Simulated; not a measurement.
A CCSD(T) single point on C2H4BFSe, SMILES `C=C([SeH])BF`.

```yaml
crystal:
  periodic: [false, false, false]
  atoms:
    - {symbol: C, position_ang: [0.562702, 0.933270, 0.995072]}
    - {symbol: C, position_ang: [-0.102235, 0.010919, 0.289018]}
    - {symbol: Se, position_ang: [-1.514732, -0.993449, 1.073486]}
    - {symbol: B, position_ang: [0.315326, -0.209378, -1.180471]}
    - {symbol: F, position_ang: [-0.296632, -1.104373, -1.940101]}
    - {symbol: H, position_ang: [0.351170, 1.167919, 2.034063]}
    - {symbol: H, position_ang: [1.364005, 1.491497, 0.521874]}
    - {symbol: H, position_ang: [-1.796815, -1.768244, -0.139060]}
    - {symbol: H, position_ang: [1.205512, 0.425538, -1.670880]}
basis:
  gaussian: {orbitals: def2-TZVPP}
correlation: {method: ccsd_t}
output: {orbitals: {seedname: orbitals}}
```

```sh
$ dft run in.yaml --threads 4 --pin off --events-out ev --progress --plain --max-ram 10444MiB
```

Log, shortened:

```
Functional definition: HF
1417 factors; integrals over basis functions are off by at most 1.1e-3 eV
mean field evaluation 1: about -70804.6907 eV, gradient 3.4e1 eV
mean field evaluation 2: about -70804.9192 eV, gradient 3.4e1 eV
mean field evaluation 4: about -70807.9867 eV, gradient 3.8e0 eV
mean field evaluation 8: about -70808.0565 eV, gradient 3.4e-1 eV
mean field evaluation 16: about -70808.0577 eV, gradient 1.3e-6 eV
mean field -70808.05770709 eV, -2602.1481253101 hartree, gradient 1.3e-6 eV, S^2 0.000000; 0 other end points of the search recorded, 0 dependent functions left out; unrestricted orbitals would lower it
13 core orbitals not correlated: weight in the atoms' cores, before any rotation towards them, 1.000 or more for the frozen orbitals, at most 0.000 for the correlated occupied ones
reference -70808.05770709 eV, -2602.1481253101 hartree; 19, 19 occupied and 196, 196 virtual orbitals, 1417 factors
second order -25.54200787 eV of doubles, -0.00000000 eV of singles
cycle   1  -25.53296775 eV  change    9.0e-3 eV  update   1.1e-1
cycle   2  -26.17174008 eV  change   -6.4e-1 eV  update   3.4e-2
cycle   3  -26.30770214 eV  change   -1.4e-1 eV  update   1.9e-2
cycle   4  -26.29159207 eV  change    1.6e-2 eV  update   5.1e-3
cycle   5  -26.29036208 eV  change    1.2e-3 eV  update   2.8e-3
cycle   6  -26.29201421 eV  change   -1.7e-3 eV  update   9.8e-4
cycle   7  -26.29167251 eV  change    3.4e-4 eV  update   5.2e-4
cycle   8  -26.29149507 eV  change    1.8e-4 eV  update   2.0e-4
cycle   9  -26.29158619 eV  change   -9.1e-5 eV  update   6.8e-5
cycle  10  -26.29158318 eV  change    3.0e-6 eV  update   2.8e-5
perturbative correction -1.06394749 eV, -0.0390993490 hartree
Total energy: -70835.41323776 eV, -2603.1534225200 hartree
```

Hardware: 4 threads of an Arm Neoverse V1 on a shared host. Wall time 2.9 min, peak host memory 4.1 GiB.

MP2 recovers 93.4 % of the CCSD(T) correlation energy and the triples give 3.9 %; T1 = 0.0121.
